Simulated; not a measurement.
Results of a calculation; reference values are marked as such.
S2+, configuration [Ne] 3s2 4f2 (not the ground configuration). Code: a radial shooting solver on a logarithmic mesh with Libxc functionals. Model: scalar-relativistic Kohn-Sham, PBE, spin-polarised, spherical densities, point nucleus; open shells are filled with parallel spins first.

Radial electron density D(r) = 4 pi r^2 rho(r):

```
   r/bohr * D(r) (the largest magnitude, 18.3, reaches the edge; | marks zero)
 0.007034 |   *
 0.009233 |      *
  0.01202 |         *
  0.01578 |               *
  0.02071 |                      *
  0.02697 |                               *
   0.0354 |                                         *
  0.04647 |                                                 *
  0.06051 |                                                      *
  0.07942 |                                                    *
   0.1034 |                                             *
   0.1357 |                                     *
   0.1782 |                                   *
    0.232 |                                          *
   0.3045 |                                                   *
   0.3997 |                                                 *
   0.5205 |                                   *
   0.6832 |                 *
   0.8967 |       *
    1.168 |     *
    1.533 |    *
    2.012 |  *
     2.62 |*
    3.438 |*
    4.513 | *
    5.877 |*
    7.714 *
    10.12 *
    13.18 *
```

D(r) has 3 maxima, at r = 0.0655, 0.341, 4.17 bohr, and minima at 0.164, 2.84 bohr, inside which lie 2.18, 12.19 electrons.

Time and hardware: the run behind this needed 0.1 s of wall time on one thread (processor not recorded).
